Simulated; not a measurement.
Ionisation ladder of terbium, from Tb I to Tb XXII. Each ion is in the ground configuration listed by NIST, and IE = E(next ion) - E(this ion). Calculated with a radial shooting solver on a logarithmic mesh with Libxc functionals: scalar-relativistic Kohn-Sham, LDA (Slater exchange, VWN5 correlation), spin-polarised, spherical densities, finite nucleus; open shells are filled with parallel spins first (spin-orbit coupling, left out, can overturn this in heavy ions); Fermi nuclear charge, rms radius 5.06 fm.

| species | configuration | E (hartree) | IE, Delta-SCF (eV) | -e(HOMO) (eV) | HOMO | IE, NIST (eV) | kind | error (eV) |
|---|---|---|---|---|---|---|---|---|
| Tb I | [Xe] 4f9 6s2 | -11700.4818 | 6.072 | 1.191 | 4f down | 5.864 | exp. | +0.209 |
| Tb II | [Xe] 4f9 6s1 | -11700.2586 | 11.994 | 7.506 | 4f down | 11.51 | semi-emp. | +0.481 |
| Tb III | [Xe] 4f9 | -11699.8179 | 23.204 | 15.038 | 4f down | 21.82 | semi-emp. | +1.384 |
| Tb IV | [Xe] 4f8 | -11698.9652 | 41.333 | 31.796 | 4f down | 39.33 | semi-emp. | +2.003 |
| Tb V | [Xe] 4f7 | -11697.4462 | 74.247 | 56.833 | 4f up | - |  | - |
| Tb VI | [Kr] 4d10 4f7 5s2 5p5 | -11694.7177 | 101.56 | 73.597 | 4f up | 90 | theory | +11.6 |
| Tb VII | [Kr] 4d10 4f8 5s2 5p3 | -11690.9853 | 90.516 | 79.277 | 4f down | 108 | theory | -17.484 |
| Tb VIII | [Kr] 4d10 4f7 5s2 5p3 | -11687.6589 | 124.87 | 109.28 | 4f up | 125 | theory | -0.1 |
| Tb IX | [Kr] 4d10 4f7 5s2 5p2 | -11683.0699 | 140.88 | 127.88 | 4f up | 143 | theory | -2.1 |
| Tb X | [Kr] 4d10 4f6 5s2 5p2 | -11677.8926 | 160.75 | 152.37 | 5p up | 168 | theory | -7.2 |
| Tb XI | [Kr] 4d10 4f6 5s2 5p1 | -11671.9851 | 177.77 | 169.32 | 5p up | 186 | theory | -8.2 |
| Tb XII | [Kr] 4d10 4f6 5s2 | -11665.4521 | 209.32 | 194.70 | 4f up | 216 | theory | -6.7 |
| Tb XIII | [Kr] 4d10 4f5 5s2 | -11657.7597 | 239.49 | 224.15 | 4f up | 250 | theory | -10.5 |
| Tb XIV | [Kr] 4d10 4f4 5s2 | -11648.9586 | 275.82 | 255.03 | 4f up | 273 | theory | +2.8 |
| Tb XV | [Kr] 4d10 4f5 | -11638.8225 | 287.19 | 271.12 | 4f up | 294 | theory | -6.8 |
| Tb XVI | [Kr] 4d10 4f4 | -11628.2684 | 320.18 | 303.46 | 4f up | 325 | theory | -4.8 |
| Tb XVII | [Kr] 4d10 4f3 | -11616.5018 | 354.45 | 337.10 | 4f up | 358 | theory | -3.6 |
| Tb XVIII | [Kr] 4d10 4f2 | -11603.4760 | 389.94 | 371.99 | 4f up | 393 | theory | -3.1 |
| Tb XIX | [Kr] 4d10 4f1 | -11589.1460 | 426.61 | 408.08 | 4f up | 427 | theory | 0.0 |
| Tb XX | [Kr] 4d10 | -11573.4684 | 617.15 | 598.39 | 4d | 613 | theory | +4.1 |
| Tb XXI | [Kr] 4d9 | -11550.7886 | 655.59 | 636.56 | 4d down | 651 | theory | +4.6 |
| Tb XXII | [Kr] 4d8 | -11526.6963 | 694.56 | 675.28 | 4d down | 690 | theory | +4.6 |

Reference values: NIST Atomic Spectra Database (exp. = measured, semi-emp. = semi-empirical, theory = theoretical value adopted there). Errors are taken from the NIST values before rounding. The ionisation energy per charge of the ion left behind rises most, in proportion, at Tb V ([Xe] 4f7), from 10.333 to 14.849 eV. Against the entries that are not theoretical the mean signed error is +4.8 % and the largest +6.3 %. Open shells are spherical and high-spin; term and fine-structure splittings are not resolved. Spin-orbit splitting is averaged out at the scalar-relativistic level. Where the value falls from one ion to the next, the NIST configurations are not the lowest of this model. No tabulated value is given for the 4+ ions of Nd, Pm and Eu to Yb, where it belongs to another shell than the one emptied here.

Time and hardware: 23 timed runs behind this took 0.16 to 2.9 s of wall time each (median 0.21 s), on one thread (processor not recorded).
